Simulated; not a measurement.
Reactions of `OB[SiH2][SiH2]F`.

Calculated with an electronic-structure code (gas phase, PBE0-D4/def2-TZVP geometries, no zero-point term in ΔE). CCSD(T)/CBS is the MP2 limit (def2-TZVPP, def2-QZVPP) plus CCSD(T) − MP2 in def2-TZVPP, frozen cores. This one scheme is used for every species. Functionals use def2-TZVPP. B3LYP here is the variant with VWN-RPA as its local correlation; programs differ in this. Elements past krypton have def2 core potentials. For Se, Sn outer-core shells are correlated without core-valence functions, which leaves a few kJ/mol of doubt a bond. Scalar relativity is left out up to krypton. One conformer a species, not always the lowest.

```json
{"reaction": "`OB[SiH2][SiH2]F` + NH₃ → `N[SiH2][SiH2]F` + `BO`", "B3LYP-D4 (kJ/mol)": "-48", "B2PLYP (kJ/mol)": "-53"}
{"reaction": "`OB[SiH2][SiH2]F` + `[SnH4]` → `OB[SiH3]` + `F[SiH2][SnH3]`", "B3LYP-D4 (kJ/mol)": "-10", "B2PLYP (kJ/mol)": "-14"}
{"reaction": "`OB[SiH2][SiH2]F` + `C[SiH](F)S` → `C[SiH2]BO` + `F[SiH2][SiH](F)S`", "B3LYP-D4 (kJ/mol)": "31", "B2PLYP (kJ/mol)": "31"}
{"reaction": "`OB[SiH2][SiH2]F` + CH₃OH → `CO[SiH2]BO` + `F[SiH3]`", "B3LYP-D4 (kJ/mol)": "-88", "B2PLYP (kJ/mol)": "-95"}
{"reaction": "`OB[SiH2][SiH2]F` + `B[SiH2]O` → `B[SiH2]O[SiH2]F` + `OB[SiH3]`", "B3LYP-D4 (kJ/mol)": "-128", "B2PLYP (kJ/mol)": "-134"}
{"reaction": "`OB[SiH2][SiH2]F` + H₂ → `F[SiH2][SiH3]` + `BO`", "B3LYP-D4 (kJ/mol)": "-30", "B2PLYP (kJ/mol)": "-39"}
{"reaction": "`OB[SiH2][SiH2]F` + `N[SiH]1SS1` → `OB[SiH]1SS1` + `N[SiH2][SiH2]F`", "B3LYP-D4 (kJ/mol)": "28", "B2PLYP (kJ/mol)": "27"}
{"reaction": "`OB[SiH2][SiH2]F` + H₂Se → `F[SiH2][SeH]` + `OB[SiH3]`", "B3LYP-D4 (kJ/mol)": "-58", "B2PLYP (kJ/mol)": "-65"}
{"reaction": "`OB[SiH2][SiH2]F` → `OB(F)[SiH2][SiH3]`", "B3LYP-D4 (kJ/mol)": "-29", "B2PLYP (kJ/mol)": "-29"}
{"reaction": "`OB[SiH2][SiH2]F` + `O[SiH2][SiH3]` → `OBO[SiH2][SiH3]` + `F[SiH2][SiH3]`", "B3LYP-D4 (kJ/mol)": "-156", "B2PLYP (kJ/mol)": "-160"}
```

Task: Give the CCSD(T)/CBS values in the same order. (An estimate is asked.)

Result: the program gave: -47, -15, 33, -89, -130, -31, 29, -64, -26, -155 kJ/mol.

Largest T1 diagnostic: 0.015, for `OB[SiH]1SS1`.

Wall times of runs on species here (2 to 12 atoms): PBE0-D4/def2-TZVPP single point (24 runs), 0.05 to 4.5 s each on 2 to 4 threads; CCSD(T)/def2-QZVPP single point (7 runs), 0.15 to 87 s each on 2 threads, plus one NVIDIA H100 GPU for one of the runs; PBE0-D4/def2-TZVP relaxation (24 runs), 0.15 to 89 s each on 2 to 4 threads; PBE0-D4/def2-TZVP vibrational analysis (20 runs), 0.15 s to 2.9 min each on 2 to 4 threads. They ran on various AMD EPYC, Arm Neoverse and Intel Xeon processors (where recorded). Some hosts and some GPUs were shared, and the program was a development build.
